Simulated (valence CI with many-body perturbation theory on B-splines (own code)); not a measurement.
Results of a calculation; reference values are marked as such.
## Zr XXXIV: what the settings do

Method: valence CI with perturbative core correlation (CI+MBPT): five valence electrons over a frozen Dirac-Fock core [He], a basis of 6 s, 6 p, 5 d, 3 f, 1 g functions for each j, with the one-electron correlation potential Σ1, the two-electron term Σ2, the three-electron term Σ3, Breit, model QED; selected CI, second order for the rest, scaled by the run's own slope (own B-spline code, finite nucleus).

The last digits are not significant, and no measured levels were compared; by estimate large intervals hold to a few tenths of a per cent, small ones and those within an open d or f shell to about a per cent. Among the levels kept, up to 2600 cm⁻¹ of a level comes from second order outside the variational space, and about a tenth of that is noise between levels of different J, which matters for small intervals.

The reference run has the lowest level (2s^2 2p1/2^2 2p3/2) J=3/2 and an ionisation energy of 4296.04 eV. Its largest variational space holds 12632 state functions.

Levels are named by their leading jj configuration (3d3/2^4 stands for four electrons in 3d with j = 3/2), which in mixed levels can hold well under half, so a name can repeat and another be missing. Letters in brackets count levels of one name in rising energy.

Changed runs:
A. logarithmic knot step 0.27 → 0.33; Davidson tolerance 2e-05 → 0.0003
B. size limit of the variational space 10000 → 1500; second order for the rest on → off
C. shift of the energy in Σ1 (hartree) 0 → 8.022; scale of Σ1 1 → 0; scale of Σ2 1 → 0; three-electron term on → off
D. start configuration 2s2 2p3 → 2s2 2p4 (bad on purpose)

Excitation energies of the reference run in cm⁻¹, and shifts in cm⁻¹:

| Level | Reference | A | B | C |
| --- | --- | --- | --- | --- |
| (2s^2 2p1/2 2p3/2^2) J=3/2 | 631002 | +5.9 | -280 | -188 |
| (2s^2 2p1/2 2p3/2^2) J=5/2 | 751169 | +5.1 | +492 | -228 |
| (2s^2 2p1/2 2p3/2^2) J=1/2 | 908564 | +5.4 | -1303 | -524 |
| (2s^2 2p3/2^3) J=3/2 | 1539310 | +12 | +85 | -752 |
| (2s 2p1/2^2 2p3/2^2) J=5/2 | 1797170 | -21 | +2776 | +3027 |
| (2s 2p1/2^2 2p3/2^2) J=1/2 | 2136520 | -20 | -2252 | +3256 |
| (2s 2p1/2^2 2p3/2^2) J=3/2 | 2138400 | -20 | +2393 | +4019 |
| (2s 2p1/2 2p3/2^3) J=3/2 [a] | 2593650 | -16 | +2195 | +3476 |
| (2s 2p1/2 2p3/2^3) J=5/2 | 2759360 | -16 | +4050 | +3444 |
| (2s 2p1/2 2p3/2^3) J=1/2 | 2936220 | -15 | -1649 | +4725 |
| (2s 2p1/2 2p3/2^3) J=3/2 [b] | 3030530 | -16 | +3876 | +5566 |
| (2s 2p3/2^4) J=1/2 | 3709070 | -10 | -1478 | +4327 |
| Ionisation energy (eV) | 4296.04 | +0.0025 | -1.11 | -0.20 |

Run D: It gave no result: the electrons of core and valence do not add up to the charge. The program said: "core and valence hold 8 electrons, the ion has 7".

Timing: 4 of the runs behind this took 4.2 to 19 s of wall time each, on one thread of Arm Neoverse V1. The hosts were shared with other jobs.
